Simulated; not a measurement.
Reactions of CH₆ClNOSi, SMILES `CO[SiH](N)Cl`.

Program: an electronic-structure code. Geometries: PBE0-D4/def2-TZVP. ΔE: electronic, gas phase. CCSD(T)/CBS is the MP2 limit (def2-TZVPP, def2-QZVPP) plus CCSD(T) − MP2 in def2-TZVPP, frozen cores. This one scheme is used for every species. Functionals use def2-TZVPP. For V outer-core shells are correlated without core-valence functions, which leaves a few kJ/mol of doubt a bond. Scalar relativity is left out up to krypton. One conformer a species, not always the lowest.

| reaction | CCSD/CBS(def2) (eV) | PBE0-D4 (eV) | CCSD(T)/CBS(def2) (eV) |
| --- | --- | --- | --- |
| `CO[SiH](N)Cl` + `N[SiH2]N` → `N[SiH2]N[SiH](N)Cl` + CH₃OH | 0.31 | 0.24 | 0.29 |
| `CO[SiH](N)Cl` + `[NH]=[V]([NH2])([OH])[OH]` → `C[N]=[V]([NH2])([OH])[OH]` + `N[SiH](O)Cl` | -0.61 | -0.60 | -0.61 |
| `CO[SiH](N)Cl` + `C[SiH](N)Cl` → `N[SiH](Cl)Cl` + `CO[SiH](C)N` | 0.18 | 0.18 | 0.18 |
| `CO[SiH](N)Cl` + H₂ → `CO[SiH2]Cl` + NH₃ | 0.47 | 0.48 | 0.50 |
| `CO[SiH](N)Cl` + CH₃SH → `CS[SiH](N)Cl` + CH₃OH | 0.51 | 0.38 | 0.47 |
| `CO[SiH](N)Cl` → `NCO[SiH2]Cl` | 1.16 | 1.08 | 1.15 |
| `CO[SiH](N)Cl` → HCl + `CO[Si]N` | 2.49 | 2.53 | 2.48 |
| `CO[SiH](N)Cl` + CH₃SH → `CO[SiH](Cl)SC` + NH₃ | 0.07 | -0.02 | 0.03 |
| `CO[SiH](N)Cl` + H–F → `CO[SiH](N)F` + HCl | -0.52 | -0.43 | -0.49 |
| `CO[SiH](N)Cl` + H₂ → `CO[SiH2]N` + HCl | 0.94 | 0.97 | 0.98 |

Largest T1 diagnostic: 0.030, for `[NH]=[V]([NH2])([OH])[OH]`, so its coupled-cluster energy is less sure.

Wall times of runs on species here (2 to 14 atoms): PBE0-D4/def2-TZVPP single point (22 runs), 0.05 to 5.5 s each on 2 to 4 threads, plus one NVIDIA H100 GPU for 4 of the runs; PBE0-D4/def2-TZVP vibrational analysis (17 runs), 0.15 s to 2.7 min each on 2 to 4 threads, plus one NVIDIA H100 GPU for one of the runs. They ran on various AMD EPYC, Arm Neoverse and Intel Xeon processors (where recorded). Some hosts and some GPUs were shared, and the program was a development build.
